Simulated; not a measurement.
Input (CCSD(T)/6-31G*):

Input:
```yaml
crystal:
  periodic: [false, false, false]
  atoms:
    - {symbol: F, position_ang: [-0.88124966, -1.26990316, -0.35124037]}
    - {symbol: As, position_ang: [0.00255775, -0.00276921, 0.28368688]}
    - {symbol: F, position_ang: [1.53857596, -0.12034645, -0.36183635]}
    - {symbol: F, position_ang: [-0.66670471, 1.40040338, -0.32710850]}
basis:
  gaussian:
    orbitals: 6-31G*
total_charge: 1
magnetization: {spin_polarized: true, initial_magnetization: 1}
correlation: {method: ccsd_t, electrons: outside_noble_gas}
```

Output:

```
Functional definition: HF
integrals: 0.10 GiB planned
706 factors; integrals over basis functions are off by at most 5.2e-4 eV
mean field: 0.39 GiB planned
mean field evaluation 1: about -68888.3695 eV, gradient 4.5e1 eV
mean field evaluation 2: about -68888.3933 eV, gradient 4.5e1 eV
mean field evaluation 4: about -68895.5550 eV, gradient 2.9e0 eV
mean field evaluation 8: about -68895.6568 eV, gradient 1.0e-1 eV
mean field evaluation 16: about -68895.5935 eV, gradient 1.4e0 eV
mean field evaluation 32: about -68889.8364 eV, gradient 3.7e-1 eV
mean field evaluation 64: about -68891.3758 eV, gradient 1.8e-1 eV
mean field evaluation 96: about -68888.8650 eV, gradient 9.1e-1 eV
mean field -68895.65702142 eV, -2531.8686963837 hartree, gradient 4.8e-6 eV, S^2 0.765668; 0 other end points of the search recorded, 0 dependent functions left out
17 core orbitals not correlated
reference -68895.65702142 eV, -2531.8686963837 hartree; 13, 12 occupied and 50, 51 virtual orbitals, 706 factors
second order -16.80854644 eV of doubles, -0.00000000 eV of singles
coupled cluster: 0.28 GiB planned
cycle   1  -16.22112813 eV  change    5.9e-1 eV  update   1.3e-1
cycle   2  -16.71500924 eV  change   -4.9e-1 eV  update   4.2e-2
cycle   3  -16.84907925 eV  change   -1.3e-1 eV  update   2.4e-2
cycle   4  -16.84773575 eV  change    1.3e-3 eV  update   7.0e-3
cycle   5  -16.84258503 eV  change    5.2e-3 eV  update   3.8e-3
cycle   6  -16.84403233 eV  change   -1.4e-3 eV  update   1.6e-3
cycle   7  -16.84452391 eV  change   -4.9e-4 eV  update   7.1e-4
cycle   8  -16.84452384 eV  change    6.1e-8 eV  update   2.4e-4
cycle   9  -16.84463244 eV  change   -1.1e-4 eV  update   9.9e-5
cycle  10  -16.84461596 eV  change    1.6e-5 eV  update   2.7e-5
perturbative correction -0.43269286 eV, -0.0159011692 hartree
Total energy: -68912.93433024 eV, -2532.5036257716 hartree
```
